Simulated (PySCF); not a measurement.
BeF₂, charge +1, doublet, at a GFN2-xTB geometry (such geometries of metal compounds can be far from the true shape) (a state made from the parent by changing its charge; the spin is typed, not shown lowest). Base run: PySCF with B3LYP/def2-SVP.

Here is a job for PySCF.
```python
from pyscf import gto, scf, dft

mol = gto.M(
    atom='''
Be    0.00000000    0.00000000    0.00000000
F    -0.00000000   -0.00000000   -1.40271250
F     0.00000000    0.00000000    1.40271250
''',
    basis='def2-svp',
    charge=1,
    spin=1,
    verbose=4,
)

mf = dft.UKS(mol)
mf.xc = 'b3lyp'
mf.kernel()
mf.analyze()
```

Variants of this job, named by their change:

```csv
change,ΔE vs base (kcal/mol),<S^2>,SCF cycles,outcome
base,0.000,0.761,8,converged
charge = 1; multiplicity = 6; reference = restricted open-shell,555.1,8.750,11,converged
charge = 3; multiplicity = 2,1376.4,1.754,8,converged
charge = 1; multiplicity = 4,-,-,8,not converged
charge = 0; multiplicity = 1,-336.7,0.000,7,converged
charge = 2; multiplicity = 3,-,-,8,not converged
charge = 2; multiplicity = 1,614.1,0.000,7,converged
charge = 1; multiplicity = 6,551.9,8.757,13,converged
reference = restricted open-shell,2.02,0.750,7,converged
```

Open shells are given as the SCF converged; they aren't shown to be the lowest states, and a large step between rows can be another state.

All states are at the same geometry, so the differences are vertical. Another spin state of an ion may lie lower. Anions depend strongly on diffuse functions, and one that lies above the neutral species isn't bound at this level. A row whose <S^2> is well above S(S+1) is a mixture of spin states.
